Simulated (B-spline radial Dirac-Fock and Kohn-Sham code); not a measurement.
# Atomic astatine: differential elastic cross section for electrons at 18.5 keV

Model: relativistic (Dirac) partial waves in the static field of the Dirac-Fock atom with Furness-McCarthy exchange, without polarisation or absorption potentials. Program: a radial finite-basis atomic code.

```csv
θ (°),dσ/dΩ (a₀²/sr),Sherman function
5,15.2,0.000
10,1.99,0.001
15,0.583,0.001
20,0.251,-0.003
25,0.134,-0.010
30,0.0788,-0.015
35,0.0495,-0.014
40,0.0329,-0.002
45,0.0229,0.020
50,0.0166,0.050
55,0.0123,0.084
60,0.00945,0.115
65,0.00744,0.135
70,0.00601,0.138
75,0.00498,0.119
80,0.00424,0.078
85,0.00372,0.016
90,0.00335,-0.058
95,0.00311,-0.136
100,0.00297,-0.209
105,0.00290,-0.268
110,0.00289,-0.310
115,0.00292,-0.334
120,0.00298,-0.341
125,0.00306,-0.335
130,0.00316,-0.318
135,0.00327,-0.295
140,0.00338,-0.266
145,0.00348,-0.235
150,0.00358,-0.202
155,0.00366,-0.169
160,0.00374,-0.135
165,0.00380,-0.101
170,0.00384,-0.067
175,0.00387,-0.033
```

The total elastic cross section is 2.52 a₀², the first transport cross section 0.0738 a₀² and the second, weighted with (3/2) sin²θ, 0.128 a₀². The mean deflection is ⟨1 − cos θ⟩ = 0.0293, and 0.79 % of the collisions scatter beyond 90°.

On this grid of angles the cross section has a minimum near 110°.

Values without a named source are computed, but for edge energies of neutral atoms, which are taken from tables.
